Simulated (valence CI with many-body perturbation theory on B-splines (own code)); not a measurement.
Sensitivity of CI+MBPT for Pa50+

Calculated by configuration interaction combined with many-body perturbation theory (CI+MBPT): five valence electrons over a frozen Dirac-Fock core [Kr], a basis of 6 s, 6 p, 5 d, 5 f, 1 g functions for each j, with the one-electron correlation potential Σ1 (screened to all orders), the two-electron term Σ2, the three-electron term Σ3, Breit, model QED; selected single and double excitations, second order for the rest, scaled by the run's own slope (own B-spline code, finite nucleus).

No measured spectrum was set against this ion. As an estimate, large intervals hold to a few tenths of a per cent, small ones and those within an open d or f shell to about a per cent. Only levels of the ground parity were solved; by the run's estimate the other parity begins above the list, which can be wrong where configurations are misplaced.

The reference run has the lowest level (4d3/2^4 4d5/2) J=5/2 and an ionisation energy of 2838.42 eV. Its largest variational space holds 9999 state functions.

Levels are named by their leading jj configuration (3d3/2^4 stands for four electrons in 3d with j = 3/2), which in mixed levels can hold well under half, so a name can repeat and another be missing. Letters in brackets count levels of one name in rising energy.

Changed runs:
A. core polarisation of operators on → off; natural orbitals for correlation on → off
B. scale of Σ2 1 → 0.8
C. hole-hole ladder in Σ2 on → off
D. scale of Σ1 1 → -1 (bad on purpose)

Excitation energies of the reference run in cm⁻¹, and shifts in cm⁻¹:

```csv
Level,Reference,A,B,C,D
(4d3/2^3 4d5/2^2) J=5/2 [a],378635,-566,-463,-2854,-2661
(4d3/2^3 4d5/2^2) J=7/2 [a],427076,-160,+12,-2643,-2648
(4d3/2^3 4d5/2^2) J=3/2 [a],434204,-23,-291,-314,-2653
(4d3/2^3 4d5/2^2) J=11/2,437356,-299,+405,-5117,-2670
(4d3/2^3 4d5/2^2) J=9/2,457726,-15,+367,-3313,-2679
(4d3/2^3 4d5/2^2) J=5/2 [b],473220,+283,+162,-664,-2681
(4d3/2^3 4d5/2^2) J=7/2 [b],490158,+335,+433,-1384,-2683
(4d3/2^3 4d5/2^2) J=1/2,490297,+441,+39,+753,-2728
(4d3/2^3 4d5/2^2) J=3/2 [b],566268,+1152,-218,+5177,-2721
(4d3/2^2 4d5/2^3) J=5/2 [a],800285,-686,-823,-3444,-5273
(4d3/2^2 4d5/2^3) J=7/2 [a],838817,-441,-309,-4200,-5310
(4d3/2^2 4d5/2^3) J=11/2,844932,-621,+68,-6989,-5330
Ionisation energy (eV),2838.42,-0.17,-0.75,-0.38,-5.66
```

Cost: 4 timed runs behind this took 46 to 53 s of wall time each, on one thread of Arm Neoverse V1. The hosts were shared with other jobs, which can slow a run.
